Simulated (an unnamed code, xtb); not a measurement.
# Ranking isomers of C4H6BNO

6 gas-phase structures of C4H6BNO, from a drawn sample of its isomers (lower ones may exist). Each was relaxed with GFN2-xTB:

A. `Bc1cc(N)co1`, a singlet
B. `Bc1ccoc1N`, a singlet
C. `Bc1coc(N)c1`, a singlet
D. `Bc1occc1N`, a singlet
E. `Bc1cocc1N`, a singlet
F. `Bc1ccc(N)o1`, a singlet

Task: Make a reasoned guess at their ranking by r2SCAN-D4/def2-SVP single-point energy.

Result: Calculated order at r2SCAN-D4/def2-SVP: F (0.000), B (0.095), D (0.105), C (0.411), A (0.422), E (0.481) eV. Less than 1 kcal/mol parts B and D; C and A, so the order within those pairs means little.

Energies above the lowest of each column, in eV; the last columns are at PBE-D3(BJ)/def2-SVP geometries:

```
structure  GFN2-xTB  HF/STO-3G  r2SCAN-D4/def2-SVP  PBE-D3(BJ)/def2-SVP  CCSD(T)/def2-SVP + ΔMP2/def2-TZVPP
        F     0.000      0.000               0.000                0.000                               0.000
        B     0.067      0.008               0.095                0.088                               0.010
        D     0.026      0.072               0.105                0.074                               0.106
        C     0.259      0.229               0.411                0.401                               0.244
        A     0.216      0.305               0.422                0.393                               0.343
        E     0.274      0.319               0.481                0.452                               0.361
```

Every level run on F puts it lowest or level with the lowest. Flexible structures stand in one conformer each, not always the lowest. ΔMP2 is the change of the MP2 energy from the smaller to the larger basis.

Over these structures GFN2-xTB departs from r2SCAN-D4/def2-SVP by 0.076 eV on average once a common shift is removed. The r2SCAN-D4/def2-SVP energy: about 2.5 s on a shared host (unnamed code).

Hardware used for the timed runs behind this: 2 threads of Intel Xeon at 2.7 GHz. The machines were shared with other jobs.
